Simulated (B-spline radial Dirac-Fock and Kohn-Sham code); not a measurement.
Model: relativistic Hartree-Fock (Dirac-Fock) wave functions, averaged over the configuration. Program: a B-spline atomic structure program.

Question: This computed X-ray form factor belongs to an atom or ion in its tabulated ground configuration. Which?

```
sin θ/λ (Å⁻¹)      f₀
         0.08  30.971
          0.1  30.954
         0.12  30.934
         0.73  28.721
          0.9  27.659
          1.1  26.254
         1.65  22.018
         2.02  19.242
         3.02  13.130
```

Answer: Bk⁶⁶⁺, with 31 electrons in [Ar] 3d10 4s2 4p1. f₀ tends to the number of electrons as s goes to zero, which the first rows give only roughly, and the rate of fall reflects the nuclear charge, 97.

Question: This computed X-ray form factor belongs to an atom or ion in its tabulated ground configuration. Which?

```tsv
sin θ/λ (Å⁻¹)	f₀
0.3	47.341
0.37	43.914
0.54	35.811
0.66	30.930
0.8	26.342
1.73	13.986
2.55	8.848
3.76	5.302
4.56	4.438
```

Answer: Dy¹⁰⁺, with 56 electrons in [Kr] 4d10 4f8 5s2. f₀ tends to the number of electrons as s goes to zero, which the first rows give only roughly, and the rate of fall reflects the nuclear charge, 66.

Question: This computed X-ray form factor belongs to an atom or ion in its tabulated ground configuration. Which?

```
sin θ/λ (Å⁻¹)      f₀
         0.15  50.527
          0.2  50.164
          0.5  46.098
          0.6  44.169
          0.8  39.807
          1.1  32.908
          1.4  26.734
          1.8  20.682
          2.5  15.186
```

Answer: Am⁴⁴⁺, with 51 electrons in [Kr] 4d10 4f5. f₀ tends to the number of electrons as s goes to zero, which the first rows give only roughly, and the rate of fall reflects the nuclear charge, 95.

Question: This computed X-ray form factor belongs to an atom or ion in its tabulated ground configuration. Which?

```tsv
sin θ/λ (Å⁻¹)	f₀
0.1	90.706
0.35	72.715
0.5	61.826
0.6	55.981
1.8	23.834
2	21.131
2.5	16.371
3.5	12.066
4	10.581
```

Answer: No⁹⁺, with 93 electrons in [Rn] 5f7. f₀ tends to the number of electrons as s goes to zero, which the first rows give only roughly, and the rate of fall reflects the nuclear charge, 102.
